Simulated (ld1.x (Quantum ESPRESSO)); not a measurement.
Varying the TM potential for polonium

Base potential:

* Element: Po
* Generator: ld1.x (Quantum ESPRESSO) 7.5
* Type: norm-conserving Troullier–Martins (Kleinman–Bylander form)
* Functional: LDA (PZ)
* Relativity: scalar-relativistic
* Frozen core: [Xe] 4f14 5d10
* Valence charge: 6
* Reference configuration: 6s1.75 6p4.25
* Partial waves: 6s (bound): rc 1.80 bohr; 6d channel at 0.35 Ry: rc 1.85 bohr; 6p (bound): rc 2.40 bohr
* Local potential: the p channel
* Core correction: none

All-electron outer shells of the reference configuration (LDA (PZ), scalar-relativistic, ld1.x):

| shell | level (eV) | outermost node (bohr) | outermost maximum (bohr) |
| --- | --- | --- | --- |
| 5p | -106.70 | 0.47 | 0.83 |
| 5d | -33.73 | 0.50 | 0.99 |
| 6s | -17.45 | 0.96 | 1.79 |
| 6p | -5.98 | 1.11 | 2.30 |

Cutoffs, loose and tight: the cutoffs (Ry, on a coarse ladder) from which the occupation-weighted sum of valence levels, in a spherical-Bessel basis at the reference potential, stays within 10 and 1 mRy of its value at 400 Ry. They do not see the model core or the augmentation charge, which bear on the density cutoff. Test errors are all-electron minus pseudo excitation energies from the reference, over the configurations 6s2 6p4; 6s2 6p3; 6s2 6p2; 6s2 6p0; 6s1 6p5; 6s1 6p4; 6s2 6p1 (two spin-polarised tests are not counted in the largest error). A dash means not determined; rows that change the core or the reference have their own tests.

A true bound ghost makes a file unfit for plane-wave use even where its test errors are small: the radial tests pick states by their node count and pass the ghost by.

On the changes marked as counting shells twice: ld1.x takes every shell without a wave as core, so the model core holds the marked electrons as well and exchange and correlation see them twice. This cancels in the reference configuration, but the file is broken for other ones, and its errors say nothing about a proper core correction.

```csv
change,outcome,"cutoff, loose","cutoff, tight",bound ghosts,largest test error (meV)
base,generated,30 Ry,50 Ry,d,+232
core correction a·sin(br)/r model core inside 1.18 bohr,generated,30 Ry,50 Ry,d,-364
wave 6s (bound): rc 1.80 bohr becomes 6s (bound): rc 1.84 bohr,generated,30 Ry,50 Ry,d,+231
"type PAW; waves now 6s (bound): rcut 1.55, rcutus 1.80 bohr; 6s channel at -0.65 Ry: rcut 1.55, rcutus 1.80 bohr; 6p (bound): rcut 2.10, rcutus 2.40 bohr; 6p channel at 0.35 Ry: rcut 2.10, rcutus 2.40 bohr; 6d channel at 0.35 Ry: rcut 1.60, rcutus 1.85 bohr; local potential all-electron potential smoothed inside 2.30 bohr (lloc = -1); core correction a·sin(br)/r model core, default radius (ld1.x builds one for every PAW set, though the input has nlcc=.false.); augmentation BESSEL, radius 1.70 bohr",failed: new_paw_hamiltonian: negative rho,–,–,–,–
wave 6d channel at 0.35 Ry: rc 1.85 bohr becomes 6d channel at 0.35 Ry: rc 1.98 bohr,generated,30 Ry,50 Ry,d,+232
reference 6s2 6p3.5,generated,30 Ry,50 Ry,d,+64
wave 6d channel at 0.35 Ry: rc 1.85 bohr becomes 6d channel at 2.65 Ry: rc 1.85 bohr,generated,30 Ry,50 Ry,d,+232
functional PBEsol,generated,30 Ry,50 Ry,d,-95
"core [Kr] 4d10 4f14, valence charge 24; reference 5s2 5p6 5d10 6s2 6p3.75; waves now 5p (bound): rc 1.45 bohr; 5d (bound): rc 1.05 bohr; 5f channel at 0.05 Ry: rc 1.25 bohr; 5s (bound): rc 0.85 bohr; local potential the s channel; core correction Bessel-smoothed model core, default radius (core density twice the valence density) (6p, 6s counted twice)","generated, misses its reference levels by 0.41 eV",260 Ry,over 300 Ry,none,-3969
local potential the s channel,generated,30 Ry,50 Ry,d,+225
wave 6d channel at 0.35 Ry: rc 1.85 bohr becomes 6d channel at 0.35 Ry: rc 1.28 bohr,generated,30 Ry,50 Ry,d,+232
```

**Question.** What comes out with this change to the base: wave 6p (bound): rc 2.40 bohr becomes 6p (bound): rc 1.66 bohr?

**Answer.** outcome: generated; cutoff, loose: 45 Ry; cutoff, tight: 140 Ry; bound ghosts: s, d; largest test error (meV): +209.

**Question.** What comes out with this change to the base: all radii scaled by about 1.38 (s 2.48, p 3.32, d 2.56 bohr)?

**Answer.** outcome: generated; cutoff, loose: 18 Ry; cutoff, tight: 30 Ry; bound ghosts: none; largest test error (meV): +141.

Run times: 13 timed runs behind this (1 unconverged or failed) lasted 0.66 to 4.3 s of wall time each (median 2.4 s), on one thread (processor not recorded).
